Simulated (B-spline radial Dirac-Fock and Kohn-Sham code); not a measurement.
## Auger decay of the L3 hole in Bh⁶⁺

System: bohrium as Bh⁶⁺ in the configuration [Rn] 5f14 6d1 (predicted ground configuration).

Model: independent-particle radiative and Coulomb Auger rates from relativistic LDA hole-state orbitals, with Dirac-Fock energies. Program: a radial B-spline solver. Kinetic energies are configuration averages from the vacuum level; the two-hole energies are estimated from single-hole states.

```csv
transition,kinetic energy (eV),width (meV),share (%)
L3-M1M3,8733.4,183,3.3
L3-M2M3,9201.0,315,5.7
L3-M1M5,9806.3,100,1.8
L3-M2M5,10281.2,79.3,1.4
L3-M3M3,11205.3,310,5.6
L3-M3M4,11931.5,358,6.5
L3-M3M5,12297.6,412,7.5
L3-M4M5,13010.5,902,16.4
L3-M5M5,13373.3,542,9.8
L3-M3N2,15466.2,79.0,1.4
L3-M3N3,16038.8,138,2.5
L3-M3N4,16390.7,90.0,1.6
L3-M3N5,16488.4,102,1.9
L3-M4N5,17221.2,157,2.9
L3-M5N4,17481.2,190,3.4
L3-M5N5,17580.2,218,4.0
```

The listed channels hold 76 % of the non-radiative rate. Summed by principal shells, of 5.51 eV in all: LMM 60.0 %, LMN 28.2 %, LMO 6.6 %, LNN 3.0 %, LNO 1.4 %, LMP 0.6 %.

Values without a named source are computed, but for edge energies of neutral atoms, which are taken from tables.
